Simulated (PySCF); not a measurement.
Stepwise substitution at one centre (In Br-C2H5). Isolated molecules, 0 K electronic values unless said otherwise. One relaxed conformer stands for each flexible species; it need not be the lowest. Strings in code marks are SMILES.

The S1–T1 gap (TDA) from two functionals at the same geometries (r2SCAN-D4/def2-SVP), both in PySCF: PBE-D3(BJ)/def2-TZVP and r2SCAN-D4/def2-TZVP. Excitations are Tamm–Dancoff values on a coarser integration grid. The basis has no diffuse functions, so Rydberg states are missing or too high.

```csv
species,PBE-D3(BJ)/def2-TZVP (eV),r2SCAN-D4/def2-TZVP (eV)
0 of 3 Br replaced by C2H5 (`[Br][In]([Br])[Br]`),0.28,0.32
1 of 3 Br replaced by C2H5 (`C[CH2][In]([Br])[Br]` (C–C–In–Br torsion 175°)),0.52,0.73
"2 of 3 Br replaced by C2H5 (`[In]([CH2]C)([CH2]C)[Br]` (C–C–In–Br torsion 180°, Br–In–C–C torsion -4°))",0.14,0.20
```

Over these rows, drawn at random from the members with no instability flagged (it was tested for open shells, ions and some series alone), PBE minus r2SCAN-D4: mean -0.10 eV, from -0.21 eV to -0.04 eV.
